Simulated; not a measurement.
Results at the PBE0-D4/def2-TZVP geometry: HOMO–LUMO gap (ωB97M-V/def2-TZVPP) 10.47 eV; size of the dipole moment (B3LYP/def2-TZVPP) 1.84 D; HOMO energy (B3LYP/def2-TZVPP) -7.90 eV.

Each molecule was computed in one conformer, which needn't be the lowest.

(1) Which molecule gave them?
A. `BCCI`
B. `OC[Si]1(Cl)CS1`
C. `OC([SiH3])[TeH]`
D. `[OH][SnH]([Cl])[SiH2]F`

Answers

(1) D. The others give `OC[Si]1(Cl)CS1`: 11.31, 0.84, -7.15; `OC([SiH3])[TeH]`: 9.37, 1.43, -6.23; `BCCI`: 9.62, 1.60, -6.98.

B3LYP here is the variant with VWN-RPA as its local correlation; programs differ in this.

Wall times of runs on species here: PBE0-D4/def2-TZVP relaxation (4 runs), 44 s to 4.9 min each. They ran on 4 threads of various Arm Neoverse and Intel Xeon processors. Shared hosts; development build.
